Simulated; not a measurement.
Species: Sc I. Configuration: [Ar] 3d1 4s2.

Method: non-relativistic Kohn-Sham, r2SCAN, spin-polarised, spherical densities, point nucleus; open shells are filled with parallel spins first; meta-GGA in the generalised Kohn-Sham scheme; computed with a radial shooting solver on a logarithmic mesh with Libxc functionals.

Energy parts (hartree):
part                       energy
total                  -760.55850
kinetic                 759.84146
electron-nucleus      -1800.13151
Hartree                 318.57178
exchange-correlation    -38.84023

Orbitals (lengths in bohr, moments of r in powers of bohr; <r^-3> diverges for s and p1/2):
| orbital | occ. | eigenvalue (hartree) | <r^-3> | <1/r> | <r^2> |
|---|---|---|---|---|---|
| 1s up | 1 | -161.3186 | - | 20.53 | 0.007276 |
| 1s down | 1 | -161.3190 | - | 20.53 | 0.007276 |
| 2s up | 1 | -17.51927 | - | 4.267 | 0.1409 |
| 2s down | 1 | -17.50902 | - | 4.269 | 0.1407 |
| 2p up | 3 | -14.42411 | 218.7 | 4.184 | 0.1173 |
| 2p down | 3 | -14.41627 | 218.9 | 4.186 | 0.1172 |
| 3s up | 1 | -2.09297 | - | 1.289 | 1.350 |
| 3s down | 1 | -2.05527 | - | 1.289 | 1.348 |
| 3p up | 3 | -1.29220 | 23.75 | 1.165 | 1.615 |
| 3p down | 3 | -1.25376 | 23.78 | 1.166 | 1.612 |
| 3d up | 1 | -0.13082 | 1.401 | 0.7724 | 4.505 |
| 3d down | 0 | -0.09500 | 1.329 | 0.7447 | 5.417 |
| 4s up | 1 | -0.16248 | - | 0.3464 | 15.72 |
| 4s down | 1 | -0.14934 | - | 0.3283 | 17.26 |

The highest occupied level is 3d up at -3.560 eV. The density falls to 0.001 e/bohr^3 at r = 5.01 bohr. For comparison, the ionisation energy in NIST's Atomic Spectra Database is 6.561 eV (measured). In exact Kohn-Sham theory the highest level is minus the ionisation energy, but local and semilocal functionals leave it too shallow, through self-interaction and a potential that decays too fast; potentials with the right tail come closer. Virial ratio -V/T = 2.00094. The spin density at the nucleus is 0.1324 e/bohr^3 (1s 0.0146, 2s -0.2181, 3s -0.0021, 4s 0.3380), a Fermi contact field of 6.94 T. Spin moment in Bohr magnetons: 1. Summed over all electrons, <r^2> = 50.86 bohr^2, which gives a Langevin (diamagnetic) susceptibility term of -40.3 x 10^-6 cm^3/mol.

Run time: the run behind this needed 0.19 s of wall time on one thread (processor not recorded).
